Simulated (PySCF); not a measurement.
# How methods differ on the ionisation energy of Po⁺

Po⁺ [Xe] 4f14 5d10 6s2 6p3 (4S) → Po²⁺ [Xe] 4f14 5d10 6s2 6p2 (3P), as a difference of total energies. Computed with PySCF 2.14 in ANO-RCC-VTZP (8s7p5d3f2g, 93 functions), with scalar relativity by spin-free X2C-1e. Correlated levels: valence: [Xe] 4f14 5d10 frozen; valence and next inner shell: [Kr] 4d10 4f14 frozen. The calculations carry no spin-orbit coupling.

| method | ionisation energy (eV) |
| --- | --- |
| UHF | 17.506 |
| LDA | 18.084 |
| PBE | 17.867 |
| PBE0 | 17.975 |
| r2SCAN | 18.093 |
| M06-2X | 18.092 |
| TPSSh | 17.887 |
| r2SCAN0 | 18.159 |
| MP2 (valence) | 17.879 |
| SCS-MP2 (valence) | 17.771 |
| MP2 (valence and next inner shell) | 18.135 |
| SCS-MP2 (valence and next inner shell) | 17.951 |

How much does correlation contribute at MP2 (valence and next inner shell)?

18.135 − (17.506) = 0.629 eV, measured against UHF.

Spin-orbit coupling is strong in these open shells (close to jj coupling). The scalar numbers leave it out and a first-order estimate fails, so it can dominate the gap to the real levels.

Errors of the correlated levels include the incompleteness of this basis and the frozen core.

For comparison: 19.3 ± 1.7 eV (semi-empirical (NIST evaluation); NIST Atomic Spectra Database, ionization energies).
